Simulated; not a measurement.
Isolated molecules relaxed with PBE0-D4/def2-TZVP; ΔE leaves out vibrations. CCSD(T)/CBS adds triple-zeta CCSD(T) − MP2 to the extrapolated MP2 energy (def2 sets, frozen cores). DFT in def2-TZVPP. Elements past krypton have def2 core potentials. For In outer-core shells are correlated without core-valence functions, which leaves a few kJ/mol of doubt a bond. Each species was taken in one conformer, which may not be the lowest.

Reaction (substitution at a C–C bond): `CC[O][In]([F])[F]` + `N=C(O)Cl` → `COC(=N)Cl` + `C[O][In]([F])[F]`

`CC[O][In]([F])[F]`:

```xyz
11

C     0.837    1.055   -0.023
C    -0.596    0.901    0.431
O    -0.904   -0.406    0.882
In   -0.443   -1.970   -0.199
F     0.205   -1.870   -2.023
F    -0.646   -3.769    0.457
H     1.048    2.089   -0.311
H     1.041    0.430   -0.902
H     1.527    0.778    0.778
H    -0.791    1.560    1.284
H    -1.279    1.202   -0.374
```

`N=C(O)Cl`:

Cartesian coordinates in Å:
```
N -0.720 -0.812 -0.040
C 0.152 0.082 -0.099
O 0.306 1.023 0.828
Cl 1.327 0.300 -1.359
H -0.695 -1.446 -0.829
H -0.370 0.853 1.499
```

`COC(=N)Cl`:

Cartesian coordinates in Å:
```
C 0.802 0.346 -0.788
O 0.070 -0.812 -0.424
C -0.769 -0.678 0.609
N -1.033 0.309 1.333
Cl -1.553 -2.190 0.884
H 1.421 0.052 -1.632
H 1.440 0.680 0.035
H 0.131 1.155 -1.090
H -0.509 1.139 1.073
```

`C[O][In]([F])[F]`:

```xyz
8

C    -0.196   -0.985   -0.924
O    -0.825    0.140   -0.340
In    0.060    1.209    1.034
F     1.840    0.779    1.664
F    -0.748    2.747    1.861
H    -0.895   -1.400   -1.655
H     0.033   -1.766   -0.191
H     0.730   -0.724   -1.448
```

Question: Is it downhill or uphill in electronic energy at CCSD(T)/CBS, and by how much? (An estimate is asked.)

Answer: the program gave: Uphill: ΔE = +19.6 kcal/mol.

Question: What do these levels give: BHLYP-D4, revPBE, r2SCANh, RPA@PBE/def2-TZVPP, CCSD/def2-SVP, MP2/CBS(def2)? (An estimate is asked.)

Answer: Computed: BHLYP-D4 18.2, revPBE 18.4, r2SCANh 19.7, RPA@PBE/def2-TZVPP 17.3, CCSD/def2-SVP 19.6, MP2/CBS(def2) 20.5 kcal/mol.

Question: What do rigid-rotor, harmonic-oscillator terms from PBE0-D4/def2-TZVP frequencies (298.15 K, 1 bar) make of the CCSD(T)/CBS value? (Best estimate.)

Answer: the program gave: ΔZPE = -0.5 kcal/mol, ΔH = +19.4 kcal/mol, ΔS = 12 J/(mol·K), ΔG = +18.5 kcal/mol. Modes under 50 cm⁻¹ make the entropy rough.

Largest T1 diagnostic among the species: 0.017.

In def2-TZVPP, CCSD(T) changes the Hartree–Fock value by +2.4 kcal/mol (the triples alone add +0.2 kcal/mol) and MP2 changes it by +3.2 kcal/mol. Leaving LDA and LC-ωPBE aside and taking each functional with its dispersion term where it has one, the values, not all of them listed here, spread over 2.2 kcal/mol, from BLYP-D4 to r2SCAN0-D4. LDA lies +1.7 kcal/mol from PBE without D4.

Wall times of runs on species here (6 to 11 atoms): BLYP-D4/def2-TZVPP single point (4 runs), 1.4 to 4 s each; PBE0-D4/def2-TZVPP single point (4 runs), 2 to 6.5 s each; BHLYP-D4/def2-TZVPP single point (4 runs), 2.1 to 6 s each; CCSD(T)/def2-SVP single point (4 runs), 1.4 to 19 s each; PBE0-D4/def2-TZVP relaxation (4 runs), 20 s to 1.8 min each; CCSD(T)/def2-TZVPP single point (4 runs), 30 s to 9.4 min each. They ran on 2 to 4 threads of Arm Neoverse V1 or Arm Neoverse V2 (where recorded). Some hosts were shared with other jobs. The program was a development build.
